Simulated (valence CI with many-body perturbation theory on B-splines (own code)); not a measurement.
# Missing levels of Mt94+

Computed by relativistic CI+MBPT: five valence electrons over a frozen Dirac-Fock core [Ne], a basis of 11 s, 11 p, 10 d, 8 f, 5 g, 2 h functions for each j, with the one-electron correlation potential Σ1, the two-electron term Σ2, the three-electron term Σ3, Breit, model QED; selected CI, second order for the rest, scaled by the run's own slope (own B-spline code, finite nucleus).

The last digits are not significant, and no measured levels were compared; by estimate large intervals hold to a few tenths of a per cent, small ones and those within an open d or f shell to about a per cent. Among the levels kept, up to 3900 cm⁻¹ of a level comes from second order outside the variational space, and about a tenth of that is noise between levels of different J, which matters for small intervals.

```tsv
Level	E (Ry)
(3s^2 3p1/2^2 3p3/2) J=3/2	0.00
(3s^2 3p1/2^2 3d3/2) J=3/2	?
(3s^2 3p1/2^2 3d5/2) J=5/2	65.12
(3s^2 3p1/2 3p3/2^2) J=3/2	186.08
(3s^2 3p1/2 3p3/2^2) J=5/2	187.25
(3s^2 3p1/2 3p3/2^2) J=1/2	189.22
(3s 3p1/2^2 3p3/2^2) J=5/2	?
(3s^2 3p1/2 3p3/2 3d3/2) J=3/2 [a]	212.67
(3s^2 3p1/2 3p3/2 3d3/2) J=5/2 [a]	213.48
(3s^2 3p1/2 3p3/2 3d3/2) J=1/2 [a]	213.65
(3s^2 3p1/2 3p3/2 3d3/2) J=1/2 [b]	?
(3s^2 3p1/2 3p3/2 3d3/2) J=3/2 [b]	?
(3s^2 3p1/2 3p3/2 3d3/2) J=7/2	?
(3s^2 3p1/2 3p3/2 3d3/2) J=5/2 [b]	219.05
(3s^2 3p1/2 3p3/2 3d3/2) J=1/2 [c]	220.96
(3s^2 3p1/2 3p3/2 3d3/2) J=3/2 [c]	?
(3s 3p1/2^2 3p3/2 3d3/2) J=5/2 [a]	238.05
(3s 3p1/2^2 3p3/2 3d3/2) J=3/2 [a]	238.23
(3s 3p1/2^2 3p3/2 3d3/2) J=1/2 [a]	238.67
(3s 3p1/2^2 3p3/2 3d3/2) J=7/2	239.44
```

Levels are named by their leading jj configuration (3d3/2^4 stands for four electrons in 3d with j = 3/2), which in mixed levels can hold well under half, so a name can repeat and another be missing. Letters in brackets count levels of one name in rising energy.

Q: The levels stand in rising order. What does the calculation give for the missing energies?

A: (3s^2 3p1/2^2 3d3/2) J=3/2 28.07; (3s 3p1/2^2 3p3/2^2) J=5/2 210.39; (3s^2 3p1/2 3p3/2 3d3/2) J=1/2 [b] 214.29; (3s^2 3p1/2 3p3/2 3d3/2) J=3/2 [b] 214.42; (3s^2 3p1/2 3p3/2 3d3/2) J=7/2 214.76; (3s^2 3p1/2 3p3/2 3d3/2) J=3/2 [c] 221.58.

The run behind this took 2.1 min on one thread of Intel Xeon Platinum 8488C (Sapphire Rapids). The host was shared with other jobs.
